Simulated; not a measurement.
Cost and difference from CCSD(T) for MgH2 (multiplicity 1, 44 basis functions): one start relaxed (with any descent from a saddle) and its vibrations computed at each level with the program in def2-TZVP; correlated levels with the program's default frozen cores. Costs are ratios of processor time on one shared machine, given to one figure, and levels within a factor of 2 count as equal; they include the program's searches for a lower electronic state, finite-difference vibrations and, for the cheapest levels, a share of start-up time. The cheapest run took about 6 core-seconds; the ratios of the correlated levels grow steeply with the size of the molecule.

End geometry at CCSD(T) (restricted):

```xyz
3

Mg     0.0000     0.0000     0.0000
H      1.6993     0.0000     0.0000
H     -1.6993     0.0000     0.0000
```
Charge 0, spin multiplicity 1.

| level | relative cost | geometry steps | largest bond-length difference (Å) | mean absolute wavenumber difference, modes matched by rank (cm⁻¹) |
|---|---|---|---|---|
| MP2 | 1 | 6 | 0.006 | 28 |
| HF | 1 | 7 | 0.007 | 38 |
| CAM-B3LYP | 1 | 7 | 0.006 | 30 |
| CCSD(T) | 9 | 8 | zero by definition | zero by definition |

CCSD(T) costs about 9 times the cheapest level here. Below it, the mean wavenumber difference runs from 28 cm⁻¹ (MP2) to 38 cm⁻¹ (HF).

CCSD(T) is a level with limits of its own, so these are differences from it and not errors.

MP2, CCSD(T): Frozen core orbitals: 1, fewer than the noble-gas cores hold.
